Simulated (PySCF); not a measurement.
Compound: Ag(PMe3)H, C3H10AgP (singlet state).
Bonds: Ag1–P2, P2–C3, P2–C4, P2–C5. Hydrogens: H15 on Ag1; H6, H7, H8 on C3; H9, H10, H11 on C4; H12, H13, H14 on C5.

Method: PySCF 2.14.0, PBE0-D3(BJ)/def2-SVP geometry optimisation, gas phase, def2 core potentials past Kr; density fitting, grid level 1; the optimiser is geomeTRIC in internal coordinates, started from a GFN2-xTB structure with every atom displaced at random (about 0.03 Å).

Geometry at step 1:
```
atom  x, y, z in Å
Ag1     0.0549   -0.0544   -2.7287
P2     -0.0022   -0.0157   -0.3061
C3      1.2591   -1.0643    0.5007
C4      0.2782    1.6131    0.4927
C5     -1.5493   -0.5518    0.4980
H6      1.2041   -0.9992    1.5989
H7      2.2647   -0.7213    0.2119
H8      1.1973   -2.1157    0.1807
H9      1.2336    2.0554    0.1950
H10    -0.5516    2.2784    0.2090
H11     0.1994    1.4965    1.5848
H12    -2.3809    0.1109    0.2037
H13    -1.8027   -1.5753    0.1877
H14    -1.4655   -0.5009    1.5948
H15     0.0283   -0.0319   -4.3791
```

**Question.** What forces act on the atoms?

**Answer.** 
```tsv
atom	Fx (eV/Å)	Fy (eV/Å)	Fz (eV/Å)
Ag1	-0.118	0.073	0.022
P2	0.224	0.035	-0.100
C3	0.414	-0.039	0.126
C4	-0.615	-0.192	0.157
C5	-0.304	0.121	0.080
H6	-0.129	-0.082	0.011
H7	-0.047	0.098	-0.103
H8	-0.206	0.055	0.017
H9	0.097	0.048	-0.004
H10	0.144	0.091	-0.209
H11	0.299	0.020	0.058
H12	0.110	-0.078	-0.110
H13	0.012	-0.009	0.018
H14	0.069	-0.110	0.022
H15	0.049	-0.032	0.016
```

The largest, 0.66 eV/Å, acts on C4; the rms over all components is 0.159 eV/Å. The forces sum to zero within rounding, as they must for an isolated molecule in no field.

**Question.** Give the force on C4 in Eh/bohr and in nN.

**Answer.** 0.663 eV/Å ÷ 51.422 = 0.01289 Eh/bohr, and 0.663 eV/Å × 1.602 = 1.06 nN.

**Question.** How far is this geometry from the end of the optimisation?

**Answer.** 0.038 eV above it, and 0.048 Å rms away after alignment. The bonds farthest from their final lengths, with half the difference of the two atoms' forces along the bond (positive lengthens):

```csv
bond,now (Å),final (Å),force along bond (eV/Å)
P2–C5,1.824,1.831,+0.25
Ag1–P2,2.424,2.417,-0.07
C4–H9,1.094,1.100,+0.38
P2–C4,1.836,1.831,-0.11
C5–H12,1.103,1.100,-0.19
P2–C3,1.828,1.831,+0.14
```

The angle farthest from its final value is H10–C4–H11, 105.4° against 109.4°.

The cost below is that of the whole optimisation. Time: 47 s; peak memory 0.62 GiB. Hardware: one thread of an Arm Neoverse V2 (shared host).
